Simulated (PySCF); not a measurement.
`c12c(SC)cccc1nn[se]2`, C7H6N2SSe

Geometry:
```
atom   x (Å)   y (Å)   z (Å)
  C1   3.383   0.066  -0.173
  S2   2.216   1.426  -0.023
  C3   0.673   0.615   0.187
  C4   0.476  -0.765   0.208
  C5  -0.802  -1.323   0.382
  C6  -1.919  -0.522   0.538
  C7  -1.738   0.868   0.519
  N8  -2.764   1.780   0.664
  N9  -2.499   2.983   0.633
Se10  -0.593   3.285   0.373
 C11  -0.458   1.441   0.346
 H12   3.401  -0.555   0.735
 H13   3.173  -0.555  -1.056
 H14   4.368   0.535  -0.298
 H15   1.326  -1.438   0.088
 H16  -0.906  -2.410   0.391
 H17  -2.920  -0.930   0.674
```

Level of theory: TDDFT CAM-B3LYP/aug-cc-pVDZ excited states, vertical, gas phase (PySCF 2.14.0). Geometry: PBE0-D3(BJ)/def2-SVP.

The calculation is non-relativistic, which matters for the atoms heavier than Zn.

Problem. Give the one- and two-photon strengths of the lowest singlets.

Solution. δ for parallel linear polarisation; σ at the peak of a Lorentzian of half width 0.1 eV, single beam; Ω is circular over linear.
```tsv
state	E (eV)	f	photon λ (nm)	δ (au)	σ (GM)	Ω	main
S1	3.62	0.001	686	0.1	0.00	1.50	HOMO−1→LUMO 0.91
S2	3.88	0.047	639	48.9	0.27	1.40	HOMO→LUMO 0.78, HOMO−2→LUMO 0.09
S3	4.18	0.000	593	1.46	0.01	1.50	HOMO→LUMO+1 0.74, HOMO−2→LUMO+1 0.14
S4	4.70	0.055	528	120	0.97	1.43	HOMO−2→LUMO 0.51, HOMO−1→LUMO+1 0.19
S5	5.03	0.002	493	7.91	0.07	1.15	HOMO−2→LUMO+1 0.51, HOMO→LUMO+1 0.17
S6	5.05	0.046	491	116	1.08	0.83	HOMO→LUMO+3 0.67, HOMO−3→LUMO 0.13
```

Among these, the strongest one-photon state is S4, the strongest two-photon state S6, with a dipole change of 2.3 D (relaxed, norm of the difference vector).

Time and hardware: the PySCF run behind this (17 atoms in its input) took 2.9 min on one thread of Intel Xeon Platinum 8488C. The host was shared with other jobs.
